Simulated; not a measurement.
A geometry optimisation was started from the structure below. HfCl2(OH), multiplicity 2.

```xyz
5

Hf    -0.1100     0.3715    -0.2782
Cl    -1.6875    -1.2383    -0.1949
Cl    -0.3963     2.1402    -1.5808
O      1.1820    -0.2238     0.8142
H      1.0119    -1.0497     1.2396
```
Charge 0, spin multiplicity 2.

Task: Does this structure survive relaxation with PBE0/def2-TZVP with def2 ECPs, unrestricted, and what comes out?

Result: After 12 energy evaluations the energy has fallen by 21.4 kcal/mol and the molecule keeps its Hf–Cl, Hf–O and O–H bonds, and the centre is trigonal planar. The bent Hf–O–H unit straightens to linear, so Hf1–H5, a non-bonded contact that falls inside the distance cutoff at the start, lengthens (2.36 → 2.84 Å). The end point (C2v): minimum.

Final distances Hf1–Cl2 2.347 Å, Hf1–Cl3 2.347 Å, Hf1–O4 1.890 Å; angles at Hf1 119, 119, 123°.

No other multiplicity that converged ends lower. At the end point <S²> = 0.75. Spin–orbit coupling is left out, which matters for heavy atoms. Bonds are judged by distance (1.2 times the sum of covalent radii, 1.32 for bridging hydrogen, 1.5 where pieces are held stiffly; atoms across a flat four-ring of two O, N, S or halogen bridges, and doubly bridged s-block atoms, are not joined).
